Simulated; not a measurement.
Correlation energies from several functionals, in hartree. Species: Ca [Ar] 4s2; N6+ 1s1; Ag+ [Kr] 4d10; Cs4+ [Kr] 4d10 5s2 5p3. Calculated with a radial shooting solver on a logarithmic mesh with Libxc functionals: non-relativistic Kohn-Sham, r2SCAN, spin-polarised, spherical densities, point nucleus; meta-GGA in the generalised Kohn-Sham scheme. Every spin shell is full or empty, so the densities are truly spherical. Functionals are evaluated on that one density, not self-consistently.

functional        Ca         N6+      Ag+     Cs4+
PW92         -1.5758   -0.045014  -4.4129  -5.0572
VWN5         -1.5828   -0.044939  -4.4324  -5.0796
PZ           -1.5733   -0.045315  -4.4105  -5.0541
Chachiyo     -1.5484   -0.044574  -4.3536  -4.9925
PBE         -0.77471  -0.0062034  -2.4601  -2.8099
P86         -0.88953   0.0011247  -2.7811  -3.1902
PW91        -0.84742  -0.0087657  -2.6569  -3.0433
AM05         -1.4323   -0.039284  -4.1084  -4.7219
OP (B88)    -0.79599           0  -2.2828  -2.5660
TPSS        -0.78014           0  -2.4620  -2.8105
revTPSS     -0.79990           0  -2.4911  -2.8409
r2SCAN      -0.77833           0  -2.4619  -2.8213
B95         -0.91184           0  -2.9827  -3.4707
Tao-Mo      -0.71769           0  -2.3749  -2.7188

Time and hardware: 4 timed runs behind this needed 0.04 to 0.18 s of wall time each, on one thread (processor not recorded).
